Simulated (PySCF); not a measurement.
# L and K shells in `C[N+]#[C-]->[Cu][N]=C=S`

Species: C3H3CuN2S (singlet state).
Cartesian coordinates in Å at the PBE0-D3(BJ)/def2-SVP level; atoms count from 1:
```
atom  x, y, z in Å
Cu1    0.0322    0.0126   -1.4086
C2     0.0296   -0.0002    0.4152
N3     0.0181   -0.0053    1.5795
C4     0.0050   -0.0105    2.9858
H5     0.7583    0.6931    3.3678
H6     0.2330   -1.0200    3.3567
H7    -0.9875    0.2913    3.3500
N8     0.0353    0.0191   -3.2231
C9     0.0140   -0.0103   -4.4101
S10   -0.0133   -0.0466   -6.0089
```

Level of theory: delta-SCF UKS SCAN, pcX-2 on the ionised atom (unc-x2c-TZVPall on a metal), pcseg-1 elsewhere, spin-free X2C (PySCF). Vertical ΔSCF values, vacuum level as zero. 2p3/2 and 2p1/2 are the ΔSCF energy of one spin-free 2p hole plus the eigenvalues of a spin–orbit and ligand-field matrix of the shell. The splitting includes the ligand field, and 2p3/2 is the mean of two sublevels.

```json
{"atom": "Cu1", "mean of the 2p shell (eV)": "945.651", "splitting (eV)": "20.653"}
```

Question: Where do the two lines of each doublet lie?

Answer: 2p3/2 = mean − splitting/3 and 2p1/2 = mean + 2 × splitting/3:

```
atom               environment  2p3/2 (eV)  2p1/2 (eV)
 Cu1  copper bonded to C and N      938.77      959.42
```

Question: And the 1s levels of the other atoms?

Answer: C9 (carbon bonded to N and S) 291.39 eV; C4 (carbon bonded to N and 3 H) 294.01 eV; N8 (nitrogen bonded to C and Cu) 403.45 eV; S10 (sulfur bonded to C) 2475.44 eV.

The list is incomplete; no value stands for C 1s of C2 or N 1s of N3 (hole states with ⟨S²⟩ of 1 or more are left out). Satellites of the metal's 2p lines aren't described. Geometry: PBE0-D3(BJ)/def2-SVP; no solvent, vibrations or thermal averaging. Metal 2p energies of this one-determinant scheme are less reliable than its 1s energies.

The PySCF run behind this (10 atoms in its input) took 2.6 min of wall time on one thread of Arm Neoverse N1, with a peak memory of 0.6 GiB. The host was shared with other jobs.
